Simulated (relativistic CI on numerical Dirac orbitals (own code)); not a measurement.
Level scheme of W5+

These numbers are calculated, not measured: Dirac-Coulomb-Breit CI, KLI orbitals optimised for each configuration, model QED (radiative potential, 1s self-energy scaled to tabulated hydrogen-like ionisation energies), valence Slater integrals scaled by 0.9, configuration energies shifted to the measured levels that pair with them (semi-empirical) (own radial code, finite nucleus).

CI space (outside the closed core [Kr] 4d10): 4f14 5s2 5p6 5d, 4f14 5s2 5p6 6s, 4f14 5s2 5p6 6p, 4f14 5s2 5p6 5f, 4f14 5s2 5p6 6d, 4f14 5s2 5p6 5g, 4f14 5s2 5p5 5d2, 4f14 5s2 5p6 7s, 4f14 5s2 5p6 7p, 4f13 5s2 5p6 5d2, 4f12 5s2 5p6 5d3, 4f14 5s2 5p4 5d3, 4f14 5s2 5p6 6f, 4f14 5s2 5p6 7d, 4f14 5s2 5p5 5d 5f, 4f13 5s2 5p6 5d 6s, 4f14 5s2 5p6 7f, 4f14 5s 5p6 5d2, 4f14 5s2 5p5 5d 5g, 4f14 5s2 5p5 5d 6s, 4f13 5s2 5p6 5d 6p, 4f13 5s2 5p6 6s2, 4f13 5s2 5p5 5d3, 4f13 5s2 5p6 5f 6p, 4f14 5s2 5p5 5d 6p, 4f13 5s2 5p6 5g 6s, 4f13 5s2 5p5 5d2 6s, 4f14 5s 5p6 5d 5f, 4f14 5s2 5p5 6s2, 4f12 5s2 5p6 5d 6s2. Levels of other configurations are missing.

The lowest level is 4f14 5s2 5p6 5d 2D_3/2, with 98 % of that term; Hund's rules for 4f14 5s2 5p6 5d give 2D with J = 3/2, in agreement.

```tsv
No.	Configuration	Term	J	E (eV)	%	Next component (%)	Landé g
1	4f14 5s2 5p6 5d	2D	3/2	0.0000	98	1 4f14 5s2 5p4 5d3 2D	0.799
2	4f14 5s2 5p6 5d	2D	5/2	1.0375	98	1 4f14 5s2 5p4 5d3 2D	1.200
3	4f14 5s2 5p6 6s	2S	1/2	9.8482	99	1 4f14 5s2 5p5 5d 6p 2S	2.002
4	4f14 5s2 5p6 6p	2P°	1/2	18.3263	99		0.666
5	4f14 5s2 5p6 6p	2P°	3/2	20.4299	99		1.334
6	4f14 5s2 5p6 6d	2D	3/2	32.4486	100		0.799
7	4f14 5s2 5p6 5f	2F°	5/2	32.4488	95	3 4f14 5s2 5p5 5d2 2F°	0.857
8	4f14 5s2 5p6 5f	2F°	7/2	32.5327	95	3 4f14 5s2 5p5 5d2 2F°	1.143
9	4f14 5s2 5p6 6d	2D	5/2	32.7803	100		1.200
10	4f13 5s2 5p6 5d2‡	4D°	5/2	34.6551	41	26 4F°	1.269
11	4f14 5s2 5p6 7s‡	2S	1/2	34.6659	100		2.002
12	4f13 5s2 5p6 5d2‡	4F°	7/2	34.6870	44	22 2F°	1.173
13	4f13 5s2 5p6 5d2‡	4P°	3/2	34.6908	42	29 4D°	1.510
14	4f13 5s2 5p6 5d2‡	2I°	11/2	35.0608	45	35 4I°	0.974
15	4f13 5s2 5p6 5d2‡	4H°	9/2	35.1974	28	25 4G°	1.064
16	4f13 5s2 5p6 5d2‡	4F°	9/2	35.5503	68	11 2H°	1.226
17	4f13 5s2 5p6 5d2‡	4P°	1/2	35.5724	40	27 4D°	1.485
18	4f13 5s2 5p6 5d2‡	4P°	5/2	35.6928	35	22 4F°	1.204
19	4f13 5s2 5p6 5d2‡	4D°	7/2	35.8016	43	23 2G°	1.167
20	4f13 5s2 5p6 5d2‡	4I°	13/2	35.8105	67	22 2I°	1.114
21	4f13 5s2 5p6 5d2‡	4F°	3/2	35.8294	25	24 4S°	1.198
22	4f13 5s2 5p6 5d2‡	4H°	11/2	36.0406	51	26 4G°	1.133
23	4f13 5s2 5p6 5d2‡	2F°	7/2	36.2086	27	26 2G°	1.067
24	4f13 5s2 5p6 5d2‡	4I°	15/2	36.3843	82	18 2K°	1.175
25	4f13 5s2 5p6 5d2‡	2P°	3/2	36.4110	50	26 4F°	1.044
26	4f13 5s2 5p6 5d2‡	4G°	9/2	36.4853	26	23 2H°	1.060
27	4f13 5s2 5p6 5d2‡	4D°	1/2	36.5139	43	34 2P°	0.568
28	4f13 5s2 5p6 5d2‡	2D°	5/2	36.5751	50	10 4F°	1.138
29	4f13 5s2 5p6 5d2‡	4G°	11/2	36.5939	50	32 2H°	1.171
30	4f13 5s2 5p6 5d2‡	4H°	13/2	36.7644	78	19 2I°	1.196
```

Energies count from the lowest computed level; ° marks odd parity. ‡ marks configurations that were not tied to measured data.

The mean weight of the leading LS term, summed over parents, in these 30 levels is 64 %, and that of the leading jj configuration (from the same eigenvectors) 84 %, so jj coupling describes them better and the LS labels are nominal.

Configurations whose levels could be paired with our table of measured levels were shifted onto them, all but the ground configuration, by the median error of their levels; single terms can still be off by 1,000 to 2,000 cm⁻¹ or more, and rates follow the energies as ν³ (E1, M1) or ν⁵ (E2). The others borrow a shift and can be off by several thousand cm⁻¹ or more. Levels and lines within the n = 5 or 6 shells can be off by up to 10 % or somewhat more, and those that change n by about 2 %, since core polarisation is missing. 8 of the 8 excited levels that our extract of the measured tables holds in this range could be paired (the sources list more); they are missed by 122 cm⁻¹ on average and 342 at most, after the shifts were fitted to these levels, and levels without a partner can miss by more. Levels that differ in their count of f electrons can be misplaced by several ten thousand cm⁻¹, since the correlation energy of f electrons is missing or only estimated; rates across such gaps can be off by orders of magnitude.

LS names give the leading component of a level, which can be under half, so a name can repeat, a term be missing and a line seem to break the LS rules.

Timing: the calculation behind this took 9.1 s (wall time) on one thread of Intel Xeon 6975P-C (Granite Rapids). The host was shared with other jobs, which can slow a run.
